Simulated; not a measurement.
`[SiH3][AlH][Cl]` + `[AlH2][SH]` → `[AlH2][S][AlH][SiH3]` + HCl at 298.15 K and 1 bar (ligand exchange at the Al–Cl bond).

Computed with an electronic-structure code on PBE0-D4/def2-TZVP structures; ΔE is electronic, products minus reactants. CCSD(T)/CBS adds triple-zeta CCSD(T) − MP2 to the extrapolated MP2 energy (def2 sets, frozen cores). This one scheme is used for every species. One conformer a species, not always the lowest. Close contacts that the SMILES don't draw, and that count in the energies: H···Al 2.01 Å in `[AlH2][S][AlH][SiH3]`.

| species | CCSD(T)/CBS energy (Eh) | H − E (kJ/mol) | S (J/(mol·K)) |
| --- | --- | --- | --- |
| `[SiH3][AlH][Cl]` | -993.32756 | 104.0 | 338.4 |
| `[AlH2][SH]` | -641.61836 | 72.6 | 268.0 |
| `[AlH2][S][AlH][SiH3]` | -1174.55075 | 150.9 | 369.1 |
| HCl | -460.38127 | 26.6 | 186.8 |

H − E and S are ideal-gas, rigid-rotor, harmonic terms from PBE0-D4/def2-TZVP, for one conformer and one mirror image of each species. 1 Eh = 2625.50 kJ/mol, R = 8.31446 J/(mol·K).

Task: By hand: ΔE, ΔH, ΔS and ΔG.

Result: ΔE = (-1174.55075) + (-460.38127) − (-993.32756) − (-641.61836) = 0.01390 Eh = 36.5 kJ/mol. Δ(H − E) = 150.9 + 26.6 − 104.0 − 72.6 = 0.9, so ΔH = 37.4 kJ/mol. ΔS = 369.1 + 186.8 − 338.4 − 268.0 = -50.5 J/(mol·K). ΔG = 37.4 − 298.15 × (-50.5)/1000 = 52.5 kJ/mol.

Task: By hand: the equilibrium constant, and the temperature at which ΔG would vanish if ΔH and ΔS stayed fixed.

Result: log₁₀ K = −ΔG/(RT ln 10) = -9.2. ΔH and −TΔS have one sign here, so there is no such temperature.

TΔS isn't small against ΔH here. A doubt of 5 kJ/mol in ΔE shifts log₁₀ K by 0.9 here. Other conformers and mirror images would add mixing entropy, several J/(mol·K) or more a flexible species. Modes under 60 cm⁻¹, often nearly free rotors, make the harmonic entropy too high. These are equilibria of isolated gas molecules and say nothing of rates. Largest T1 diagnostic: 0.013 (customary marks: 0.02 for closed shells, 0.045 for open ones).

Wall-clock times of runs on species here (2 to 10 atoms): PBE0-D4/def2-TZVP relaxation (4 runs), 0.65 s to 2.3 min each; PBE0-D4/def2-TZVP vibrational analysis (4 runs), 1.5 s to 4.4 min each. They ran on 2 threads of Arm Neoverse V1 (where recorded). Some hosts were shared with other jobs. The program was a development build.
